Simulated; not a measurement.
Reaction (formal exchange of groups at the Si–C bond): `[AlH2][SiH2]C[SiH3]` + `CC` → `CC[SiH2][AlH2]` + `C[SiH3]`

Isolated molecules relaxed with PBE0-D4/def2-TZVP; ΔE leaves out vibrations. CCSD(T)/CBS is the MP2 limit (def2-TZVPP, def2-QZVPP) plus CCSD(T) − MP2 in def2-TZVPP, frozen cores. This one scheme is used for every species. Each species was taken in one conformer, which may not be the lowest.

```csv
level,ΔE (kJ/mol)
SCS-MP2/def2-TZVPP,19.0
CCSD(T)/def2-TZVPP,22.0
HF/def2-QZVPP,2.9
SCS-MP2/def2-QZVPP,19.5
```

(1) What does CCSD(T)/CBS give? (An estimate is asked.)

Largest T1 diagnostic among the species: 0.012.

## Answers

(1) The calculation gave: +23.2 kJ/mol. The listed levels differ from it by -4.2, -1.2, -20.3, -3.7 kJ/mol.

The D4 term adds +7.1 kJ/mol with B3LYP and +3.6 kJ/mol with PBE0; it sums over pairs of atoms, weighted by their polarisabilities, and B3LYP, whose exchange is more repulsive, gets the larger term. In def2-TZVPP, CCSD(T) changes the Hartree–Fock value by +19.1 kJ/mol (the triples alone add +3.3 kJ/mol) and MP2 changes it by +20.6 kJ/mol.

B3LYP here is the variant with VWN-RPA as its local correlation; programs differ in this.

CCSD(T)/CBS has its own doubt, a few kJ/mol and more with outer-core shells, so smaller differences from it don't rank the levels.

Wall-clock times of runs on species here (8 to 13 atoms): PBE0-D4/def2-TZVPP single point (4 runs), 0.65 to 3.8 s each on 2 to 4 threads; CCSD(T)/def2-QZVPP single point, 4.8 min on 2 threads. They ran on Arm Neoverse V1 or Arm Neoverse V2 (where recorded). Some hosts were shared with other jobs. The program was a development build.
